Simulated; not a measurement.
Species: Au II. Configuration: [Xe] 4f14 5d10. All-electron calculation, scalar-relativistic Kohn-Sham, LDA (Slater exchange, VWN5 correlation), spin-polarised, spherical densities, finite nucleus; Fermi nuclear charge, rms radius 5.4371 fm. Program: a radial shooting solver on a logarithmic mesh with Libxc functionals.

Normalised radial functions P(r) = r R(r), r in bohr:

| r | 5s |
|---|---|
| 0.001564 | 0.1135 |
| 0.002467 | 0.1510 |
| 0.003862 | 0.1893 |
| 0.006093 | 0.2158 |
| 0.009537 | 0.2022 |
| 0.01505 | 0.1081 |
| 0.02374 | -0.0883 |
| 0.03716 | -0.2989 |
| 0.05863 | -0.2714 |
| 0.09176 | 0.1707 |
| 0.1448 | 0.4707 |
| 0.2266 | -0.1996 |
| 0.3575 | -0.6528 |
| 0.5641 | 0.5280 |
| 0.8829 | 1.2409 |
| 1.393 | 0.5826 |
| 2.18 | 0.0855 |
| 3.44 | 0.0028 |
| 5.384 | 0.0000 |
| 8.495 | 0.0000 |

5s: eigenvalue -117.27 eV, 4 radial nodes at r = 0.0198, 0.0796, 0.206, 0.479 bohr, <r> = 0.926 bohr, 90 % of the charge inside 1.33 bohr.

Timing: the run behind this needed 12 s on one thread (processor not recorded).
